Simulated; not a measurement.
Results of a calculation; reference values are marked as such.
Fr+, 86 electrons, occupied as [Rn]. Code: a radial shooting solver on a logarithmic mesh with Libxc functionals. Model: scalar-relativistic Kohn-Sham, BLYP, spin-unpolarised, spherical densities, point nucleus.

Normalised radial functions P(r) = r R(r), r in bohr:

r             4f       5d
0.002568  0.0000   0.0002
0.00402   0.0000   0.0007
0.006342  0.0000   0.0024
0.009926  0.0003   0.0075
0.01554   0.0013   0.0229
0.02432   0.0061   0.0645
0.03806   0.0269   0.1595
0.06005   0.1070   0.3189
0.09399   0.3433   0.4198
0.1471    0.8465   0.1699
0.2303    1.4642  -0.4334
0.3604    1.6105  -0.4979
0.5686    1.0080   0.4761
0.89      0.3187   1.1333
1.393     0.0400   0.7221
2.18      0.0014   0.1832
3.412     0.0000   0.0158
5.384     0.0000   0.0003

4f: eigenvalue -249.22 eV, 0 radial nodes, <r> = 0.397 bohr, 90 % of the charge inside 0.622 bohr. 5d: eigenvalue -62.677 eV, 2 radial nodes at r = 0.169, 0.470 bohr, <r> = 1.03 bohr, 90 % of the charge inside 1.52 bohr.

The run behind this took 0.16 s of wall time on one thread of AMD EPYC 7R43. The host was shared with other jobs.
